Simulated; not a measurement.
Values are calculated unless marked as measured or tabulated.
Species: Pu LXI. Configuration: [Ar] 3d10 4s2 4p4 (the NIST ground configuration).

Level of theory: non-relativistic Kohn-Sham, PBE, spin-polarised, spherical densities, point nucleus; open shells are filled with parallel spins first (spin-orbit coupling, left out, can overturn this in heavy ions); relativity is left out, which matters for an element this heavy (a radial shooting solver on a logarithmic mesh with Libxc functionals).

Energy parts (Ry):
part                        energy
total                  -48114.4531
kinetic                 48110.6160
electron-nucleus      -103840.3834
Hartree                  8232.5969
exchange-correlation     -617.2827

Orbitals (lengths in bohr, moments of r in powers of bohr; r(90%) holds 90 % of the orbital's charge):
\begin{tabular}{lrrr}
orbital & occ. & eigenvalue (Ry) & r(90%) \\ \hline
1s up & 1 & -7979.848 & 0.0286 \\
1s down & 1 & -7979.646 & 0.0286 \\
2s up & 1 & -1600.910 & 0.103 \\
2s down & 1 & -1600.806 & 0.103 \\
2p up & 3 & -1559.135 & 0.0912 \\
2p down & 3 & -1558.961 & 0.0912 \\
3s up & 1 & -583.4593 & 0.237 \\
3s down & 1 & -583.2840 & 0.237 \\
3p up & 3 & -563.8592 & 0.229 \\
3p down & 3 & -563.6585 & 0.229 \\
3d up & 5 & -528.1429 & 0.205 \\
3d down & 5 & -527.9623 & 0.205 \\
4s up & 1 & -293.9138 & 0.441 \\
4s down & 1 & -293.0294 & 0.441 \\
4p up & 3 & -284.9546 & 0.437 \\
4p down & 1 & -284.0776 & 0.438 \\
\end{tabular}

The highest occupied level is 4p down at -3865.1 eV. The electron density at the nucleus is 6.011e+05 e/bohr^3. Spin moment in Bohr magnetons: 2.

The run behind this took 0.13 s of wall time on one thread (processor not recorded).
